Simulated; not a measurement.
Initial-state core-level shifts of the radium ion Ra+ when its valence configuration changes from [Rn] 7s1. All-electron calculation, scalar-relativistic Kohn-Sham, PBE, spin-polarised, spherical densities, point nucleus; open shells are filled with parallel spins first (spin-orbit coupling, left out, can overturn this in heavy ions). Program: a radial shooting solver on a logarithmic mesh with Libxc functionals. Shifts are changes of the shell-averaged eigenvalues in eV (positive: less bound).

valence          1s      3d      4d      6s
5f0.5 7s0.5  +0.512  +0.607  +0.611  +0.419
7p1          -1.343  -1.345  -1.345  -1.313
7s0.5 7p0.5  -0.673  -0.675  -0.675  -0.660
6d1          +0.980  +1.025  +1.017  +1.024

Cost: 5 timed runs behind this took 0.34 to 0.43 s of wall time each (median 0.37 s), on one thread (processor not recorded).
